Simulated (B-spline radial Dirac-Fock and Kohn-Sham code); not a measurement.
The M4-N45N45 Auger spectrum of Fm⁺

System: Fm⁺, configuration 1s2 2s2 2p6 3s2 3p6 3d10 4s2 4p6 4d10 4f14 5s2 5p6 5d10 5f12 6s2 6p6 7s1.

Input file task.json (cfg lists n, l and occupation; rrms is the nuclear radius in fm):

```json
{"items": [{
  "Z": 100,
  "q": 1,
  "cfg": [[1, 0, 2], [2, 0, 2], [2, 1, 6], [3, 0, 2], [3, 1, 6], [3, 2, 10], [4, 0, 2], [4, 1, 6], [4, 2, 10], [4, 3, 14], [5, 0, 2], [5, 1, 6], [5, 2, 10], [5, 3, 12], [6, 0, 2], [6, 1, 6], [7, 0, 1]],
  "A": 257,
  "rrms": 5.8852,
  "do": ["binding", "quiet", "double"]
}]}
```

Command: `python xray_run.py task.json out`

Model: ΔSCF Dirac-Fock with Breit, self-energy and vacuum polarisation, finite nucleus, configuration average. Program: a radial atomic solver. The two-hole levels come from diagonalising the Coulomb interaction among the jj configurations; intensities are independent-particle Coulomb rates. Kinetic energies are from the vacuum level. No correlation. Open outer shells are spectators and are not coupled to the holes.

```
kinetic energy (eV)  J  leading jj holes (weight)  leading LS term (weight)  intensity (%)
             2551.0  0                N4N4 (1.00)                ³P0 (0.53)            8.4
             2564.3  2                N4N4 (1.00)                ³F2 (0.63)           25.7
             2625.6  4                N4N5 (1.00)                ¹G4 (0.84)           28.7
             2626.4  1                N4N5 (1.00)                ³P1 (1.00)            8.9
             2628.7  2                N4N5 (1.00)                ³P2 (0.51)           13.2
             2634.0  3                N4N5 (1.00)                ³F3 (1.00)           14.3
             2683.4  0                N5N5 (1.00)                ¹S0 (0.53)            0.1
             2694.7  2                N5N5 (1.00)                ¹D2 (0.49)            0.4
             2699.4  4                N5N5 (1.00)                ³F4 (0.84)            0.1
```

The strongest line, by its leading LS label ¹G4, lies at 2625.6 eV. The mean weight of the leading component is 1.00 in jj and 0.71 in LS coupling, so jj labels describe these levels better.

Values without a named source are computed, but for edge energies of neutral atoms, which are taken from tables.
